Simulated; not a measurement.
Consider the redistribution: `[CH3][AlH][N]=C=O` + `CBC=S` → `O=C=[N][AlH2]` + `CB(C)C=S`.

Program: an electronic-structure code. Geometries: PBE0-D4/def2-TZVP. ΔE: electronic, gas phase. CCSD(T)/CBS adds triple-zeta CCSD(T) − MP2 to the extrapolated MP2 energy (def2 sets, frozen cores). Functionals use def2-TZVPP. B3LYP here is the variant with VWN-RPA as its local correlation; programs differ in this. Each species was taken in one conformer, which may not be the lowest.

```
             level  ΔE (kJ/mol)
           PBE0-D4          0.2
           ωB97M-V         -2.1
               PBE          7.2
              PBE0          2.3
             B3LYP         -0.5
    MP2/def2-TZVPP         -0.7
   CCSD/def2-TZVPP         -6.2
SCS-MP2/def2-QZVPP         -4.2
```

(1) What does CCSD(T)/CBS give? (Best estimate.)

Largest T1 diagnostic among the species: 0.019.

Results:

(1) The calculation gave: -2.2 kJ/mol. The listed levels differ from it by 2.4, 0.1, 9.4, 4.5, 1.7, 1.5, -4.0, -2.0 kJ/mol.

From PBE to PBE0 (25 % exact exchange), in def2-TZVPP and without D4, ΔE moves by −5.0 kJ/mol. In def2-TZVPP, CCSD(T) changes the Hartree–Fock value by +15.4 kJ/mol (the triples alone add +3.4 kJ/mol) and MP2 changes it by +17.5 kJ/mol. The D4 term adds −3.5 kJ/mol with B3LYP and −2.1 kJ/mol with PBE0; it sums over pairs of atoms, weighted by their polarisabilities, and B3LYP, whose exchange is more repulsive, gets the larger term.

CCSD(T)/CBS has its own doubt, a few kJ/mol and more with outer-core shells, so smaller differences from it don't rank the levels.

Wall times of runs on species here (6 to 12 atoms): PBE0-D4/def2-TZVPP single point (4 runs), 1.4 to 3.1 s each on 2 to 4 threads; wB97M-V/def2-TZVPP single point (4 runs), 5.5 to 12 s each on 2 to 4 threads; PBE0-D4/def2-TZVP relaxation (4 runs), 9 s to 3.9 min each on 2 to 4 threads; PBE0-D4/def2-TZVP vibrational analysis (3 runs), 50 to 98 s each on 2 threads. They ran on various AMD EPYC and Arm Neoverse processors (where recorded). Some hosts were shared, and the program was a development build.
